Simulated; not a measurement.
Species: Si I. Configuration: [Ne] 3s2 3p2. All-electron calculation, Dirac Kohn-Sham, RPBE, spin-unpolarised, spherical densities, finite nucleus; open shells fill j = l - 1/2 first; Fermi nuclear charge, rms radius 3.1224 fm. Program: a radial shooting solver on a logarithmic mesh with Libxc functionals.

Radial electron density D(r) = 4 pi r^2 rho(r):

r (bohr),D(r) (e/bohr)
0.00406,0.3382
0.004577,0.4233
0.005202,0.5365
0.005913,0.6785
0.00672,0.8556
0.007577,1.061
0.008611,1.329
0.009787,1.659
0.01112,2.061
0.01254,2.515
0.01425,3.093
0.0162,3.779
0.01827,4.528
0.02076,5.449
0.0236,6.494
0.02682,7.659
0.03024,8.841
0.03437,10.17
0.03906,11.52
0.04439,12.83
0.05005,13.94
0.05689,14.91
0.06466,15.58
0.07348,15.86
0.08285,15.71
0.09417,15.12
0.107,14.14
0.1207,12.99
0.1372,11.69
0.1559,10.57
0.1772,9.848
0.1998,9.687
0.227,10.12
0.258,11.07
0.2933,12.32
0.3307,13.43
0.3758,14.22
0.4271,14.29
0.4816,13.58
0.5473,12.04
0.6221,9.924
0.707,7.575
0.7972,5.501
0.906,3.712
1.03,2.506
1.17,1.873
1.32,1.684
1.5,1.727
1.705,1.831
1.937,1.854
2.184,1.746
2.483,1.501
2.822,1.176
3.181,0.8601
3.616,0.5650
4.11,0.3420
4.671,0.1927
5.266,0.1057
5.985,0.05134
6.803,0.02223
7.732,0.008376
8.717,0.002913
9.908,0.0007995

D(r) has 3 maxima, at r = 0.0747, 0.407, 1.86 bohr, and minima at 0.195, 1.35 bohr, inside which lie 2.20, 10.34 electrons.

Timing: the run behind this took 0.08 s (wall time) on one thread (processor not recorded).
